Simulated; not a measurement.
Computed with an electronic-structure code on PBE0-D4/def2-TZVP structures; ΔE is electronic, products minus reactants. CBS: MP2 limit from def2 TZ/QZ plus the TZ coupled-cluster correction, frozen cores. This one scheme is used for every species. Each species was taken in one conformer, which may not be the lowest.

Reaction (ligand exchange at the Si–C bond): `CC(F)[SiH2]N` + `C=CS` → `C=CS[SiH2]N` + `CCF`

`CC(F)[SiH2]N`:

Z-matrix (Å, degrees):
```
C
C 1 1.509
H 1 1.093 2 110.9
H 1 1.093 2 111.2 3 -120.5
H 1 1.093 2 109.8 3 119.4
F 2 1.405 1 109.0 3 57.7
Si 2 1.899 1 114.3 3 177.7
H 2 1.097 1 109.7 3 -58.6
N 7 1.719 2 110.5 1 58.9
H 7 1.485 2 109.5 1 176.7
H 7 1.491 2 106.2 1 -64.4
H 9 1.006 7 121.9 2 -81.5
H 9 1.005 7 120.1 2 129.3
```

`C=CS`:

Z-matrix (Å, degrees):
```
C
C 1 1.327
H 1 1.082 2 120.2
H 1 1.084 2 122.3 3 -180.0
S 2 1.751 1 123.6 3 179.8
H 2 1.084 1 120.9 3 -0.0
H 5 1.340 2 96.7 1 179.1
```

`C=CS[SiH2]N`:

```xyz
12

C     0.903   -0.300    2.411
C    -0.007   -0.080    1.471
S    -0.596   -1.327    0.379
Si   -0.991   -0.119   -1.350
N     0.337    0.502   -2.231
H     1.180    0.490    3.099
H     1.383   -1.264    2.531
H    -0.478    0.895    1.374
H    -1.768    1.059   -0.888
H    -1.765   -1.033   -2.222
H     0.830    1.307   -1.879
H     0.972   -0.129   -2.695
```

`CCF`:

Cartesian coordinates in Å:
```
C 0.140 -0.734 -0.186
C -0.184 0.701 0.126
F 0.617 1.156 1.162
H -0.494 -1.088 -1.003
H -0.035 -1.368 0.685
H 1.183 -0.838 -0.490
H -1.225 0.820 0.442
H -0.004 1.351 -0.736
```

| species | CCSD(T)/CBS(def2) energy (Eh) |
| --- | --- |
| `CC(F)[SiH2]N` | -524.51579 |
| `C=CS` | -476.25541 |
| `C=CS[SiH2]N` | -821.90443 |
| `CCF` | -178.90141 |

(1) Work out ΔE.

Largest T1 diagnostic among the species: 0.012.

Answers

(1) ΔE = (-821.90443) + (-178.90141) − (-524.51579) − (-476.25541) = -0.03464 Eh = -0.94 eV.

Wall times of runs on species here (7 to 13 atoms): PBE0-D4/def2-TZVP vibrational analysis (2 runs), 20 to 30 s each; PBE0-D4/def2-TZVP relaxation (4 runs), 4.5 to 52 s each. They ran on 2 to 4 threads of Arm Neoverse V1 or Intel Xeon Platinum 8488C (where recorded). Some hosts were shared, and the program was a development build.
